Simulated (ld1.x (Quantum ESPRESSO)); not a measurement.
# Plane-wave convergence, ultrasoft potential for Ne

ld1.x (Quantum ESPRESSO) 7.5 input, shortened:

```
&input
   title='Ne', zed=10., rel=1, dft='PBE', iswitch=3,
   config='[He] 2s2 2p5.5'
 /
 &inputp
   pseudotype=3, tm=.true., lloc=-1, rcloc=0.80,
   nlcc=.false.,
   which_augfun='PSQ', rmatch_augfun=0.50
 /
4
2S  1  0   2.00   0.00  0.60  0.65  0.0
2S  1  0   0.00   0.30  0.60  0.65  0.0
2P  2  1   5.50   0.00  1.05  1.20  0.0
2P  2  1   0.00  -1.05  1.05  1.20  0.0
 &test
   configts(1)='2s2 2p5.5'
 /
```

The pseudo-atom Hamiltonian at the reference potential is diagonalised in spherical Bessel functions j_l(qr) that vanish at 20 bohr, with q² up to the cutoff. All-electron valence levels (Ry): 2s -3.3498, 2p -1.6400.

How do the lowest levels (Ry) of each channel move with the cutoff, and are there ghosts?

```tsv
cutoff (Ry)	s #1	p #1	d #1	f #1	Σ f·Δε (mRy)
8	-2.9164	-0.3776	-0.0072	0.0434	7810.3
15	-3.2576	-0.8243	-0.0072	0.0434	4671.1
25	-3.3313	-1.3716	-0.0072	0.0434	1513.7
40	-3.3346	-1.6163	-0.0072	0.0434	160.9
60	-3.3438	-1.6395	-0.0072	0.0434	15.1
90	-3.3491	-1.6399	-0.0072	0.0434	2.5
120	-3.3493	-1.6400	-0.0072	0.0434	1.2
180	-3.3497	-1.6400	-0.0072	0.0434	0.3
400	-3.3498	-1.6401	-0.0072	0.0434	0.0
```

Result: no extra level below or beside the all-electron valence levels (s, p, d, f tested); 10 mRy is reached at 70 Ry and 1 mRy at 140 Ry.

The calculation behind this took 0.64 s (wall time) on one thread (processor not recorded).
